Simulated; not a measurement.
C3H9BSi can be A, `BC(=C)C[SiH3]`, or B, `C=CBC[SiH3]`.

Calculated with an electronic-structure code (gas phase, PBE0-D4/def2-TZVP geometries, no zero-point term in ΔE). CBS: MP2 limit from def2 TZ/QZ plus the TZ coupled-cluster correction, frozen cores. DFT in def2-TZVPP. B3LYP here is the variant with VWN-RPA as its local correlation; programs differ in this. One conformer a species, not always the lowest.

(1) Which is lower in electronic energy at CCSD(T)/CBS, and by how much? (Estimate.)

(2) Give E(B) − E(A) in kcal/mol with PBE0-D4, B3LYP-D4, CCSD(T)/def2-TZVPP, B2PLYP, r2SCAN-D4, B3LYP, PBE-D4. (An estimate is asked.)

Largest T1 diagnostic: 0.012.

Answers

(1) The program gave: B, by 13.0 kcal/mol.

(2) The calculation gave: PBE0-D4 -13.3, B3LYP-D4 -12.7, CCSD(T)/def2-TZVPP -12.9, B2PLYP -12.9, r2SCAN-D4 -13.7, B3LYP -13.1, PBE-D4 -13.2. None reverses the order clearly.

Wall-clock time of a run on species here: PBE0-D4/def2-TZVP vibrational analysis, 3.2 min. It ran on 4 threads of Intel Xeon 6975P-C. Shared host; development build.
